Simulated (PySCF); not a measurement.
H₃BClF₂N (SMILES FB(F)Cl.N), singlet, at a GFN2-xTB geometry; PySCF with DF-B3LYP/cc-pVDZ.

Here is a job for PySCF.
```python
from pyscf import gto, scf, dft

mol = gto.Mole()
mol.atom = '''
    B     0.226006    0.210401    0.206811
    F     0.352340    1.543604    0.022610
    F     0.722855   -0.203350    1.393985
    Cl   -1.411887   -0.468234   -0.215190
    N     1.260486   -0.475419   -0.945873
    H     1.250234   -1.486611   -0.828334
    H     2.200699   -0.109812   -0.801994
    H     0.920960   -0.229960   -1.873739
'''
mol.basis = 'cc-pvdz'
mol.charge = 0
mol.spin = 0
mol.verbose = 4
mol.max_memory = 1800
mol.build()

mf = dft.RKS(mol)
mf.xc = 'b3lyp'
mf = mf.density_fit(auxbasis='def2-universal-jkfit')
mf.kernel()
```

**Question.** Predict the main parts of the log of this PySCF run.

**Answer.** 
```
PySCF version 2.14.0

[INPUT] verbose = 4
[INPUT] num. atoms = 8
[INPUT] num. electrons = 50
[INPUT] charge = 0
[INPUT] spin (= nelec alpha-beta = 2S) = 0
[INPUT] symmetry False subgroup None
[INPUT] Mole.unit = angstrom
[INPUT] Symbol           X                Y                Z      unit          X                Y                Z       unit  Magmom
[INPUT]  1 B      0.226006000000   0.210401000000   0.206811000000 AA    0.427089442508   0.397600266335   0.390816149547 Bohr   0.0
[INPUT]  2 F      0.352340000000   1.543604000000   0.022610000000 AA    0.665826102729   2.916988804783   0.042726707676 Bohr   0.0
[INPUT]  3 F      0.722855000000  -0.203350000000   1.393985000000 AA    1.365997977772  -0.384275807430   2.634249871752 Bohr   0.0
[INPUT]  4 Cl    -1.411887000000  -0.468234000000  -0.215190000000 AA   -2.668079748834  -0.884834022210  -0.406650164745 Bohr   0.0
[INPUT]  5 N      1.260486000000  -0.475419000000  -0.945873000000 AA    2.381973323849  -0.898411704415  -1.787440918621 Bohr   0.0
[INPUT]  6 H      1.250234000000  -1.486611000000  -0.828334000000 AA    2.362599851619  -2.809287643766  -1.565324399665 Bohr   0.0
[INPUT]  7 H      2.200699000000  -0.109812000000  -0.801994000000 AA    4.158718392604  -0.207514605191  -1.515549013544 Bohr   0.0
[INPUT]  8 H      0.920960000000  -0.229960000000  -1.873739000000 AA    1.740362171679  -0.434561419605  -3.540853538916 Bohr   0.0

nuclear repulsion = 234.697684270189
number of shells = 34
number of NR pGTOs = 166
number of NR cGTOs = 89
basis = cc-pvdz
ecp = {}

******** <class 'pyscf.df.df_jk.DFRKS'> ********
method = DFRKS
initial guess = minao
damping factor = 0
level_shift factor = 0
DIIS = <class 'pyscf.scf.diis.CDIIS'>
diis_start_cycle = 1
diis_space = 8
diis_damp = 0
SCF conv_tol = 1e-09
SCF conv_tol_grad = None
SCF max_cycles = 50
direct_scf = False
XC library pyscf.dft.libxc version 7.1.2
    S. Lehtola, C. Steigemann, M. J. T. Oliveira, and M. A. L. Marques,  SoftwareX 7, 1–5 (2018)
XC functionals = b3lyp
    P. J. Stephens, F. J. Devlin, C. F. Chabalowski, and M. J. Frisch,  J. Phys. Chem. 98, 11623 (1994)
radial grids:
    Treutler-Ahlrichs [JCP 102, 346 (1995); DOI:10.1063/1.469408] (M4) radial grids

becke partition: Becke, JCP 88, 2547 (1988); DOI:10.1063/1.454033
pruning grids: <function nwchem_prune>
grids dens level: 3
symmetrized grids: False
atomic radii adjust function: <function treutler_atomic_radii_adjust>
small_rho_cutoff = 0
Set gradient conv threshold to 3.16228e-05
Initial guess from minao.
tot grids = 104776
******** <class 'pyscf.df.df.DF'> ********
auxbasis = def2-universal-jkfit
init E= -741.920189494407
  HOMO = -0.364194867724302  LUMO = 0.0150943925449729  gap/eV = 10.32099
cycle= 1 E= -741.414307559449  delta_E= 0.506  |g|= 0.752  |ddm|= 2.49
  HOMO = -0.224023052449738  LUMO = -0.0122929830012586  gap/eV = 5.76147
cycle= 2 E= -741.337277888785  delta_E= 0.077  |g|= 1.07  |ddm|= 1.19
  HOMO = -0.272808568084278  LUMO = -0.00278835060395011  gap/eV = 7.34762
cycle= 3 E= -741.515396018329  delta_E= -0.178  |g|= 0.076  |ddm|= 0.664
  HOMO = -0.291215349914346  LUMO = -0.000973535297196904  gap/eV = 7.89788
cycle= 4 E= -741.516644827155  delta_E= -0.00125  |g|= 0.0217  |ddm|= 0.0811
  HOMO = -0.289936077442484  LUMO = 0.00183854233016412  gap/eV = 7.93959
cycle= 5 E= -741.51673404431  delta_E= -8.92e-05  |g|= 0.00808  |ddm|= 0.0189
  HOMO = -0.28906052076429  LUMO = 0.00139713087118309  gap/eV = 7.90376
cycle= 6 E= -741.516748276436  delta_E= -1.42e-05  |g|= 0.00112  |ddm|= 0.0062
  HOMO = -0.289229044037781  LUMO = 0.0013709196202365  gap/eV = 7.90763
cycle= 7 E= -741.516748533772  delta_E= -2.57e-07  |g|= 0.000379  |ddm|= 0.00116
  HOMO = -0.289205174189411  LUMO = 0.00134805889408707  gap/eV = 7.90636
cycle= 8 E= -741.516748568325  delta_E= -3.46e-08  |g|= 7.97e-05  |ddm|= 0.000391
  HOMO = -0.289203215261006  LUMO = 0.00134967751698412  gap/eV = 7.90635
cycle= 9 E= -741.51674856991  delta_E= -1.58e-09  |g|= 1.12e-05  |ddm|= 6.98e-05
  HOMO = -0.289203243320858  LUMO = 0.00134909081250267  gap/eV = 7.90633
cycle= 10 E= -741.516748569943  delta_E= -3.3e-11  |g|= 2.07e-06  |ddm|= 9.84e-06
  HOMO = -0.289203542433627  LUMO = 0.00134947478729863  gap/eV = 7.90635
Extra cycle  E= -741.516748569948  delta_E= -5.68e-12  |g|= 2e-06  |ddm|= 3.13e-06
converged SCF energy = -741.516748569948
```
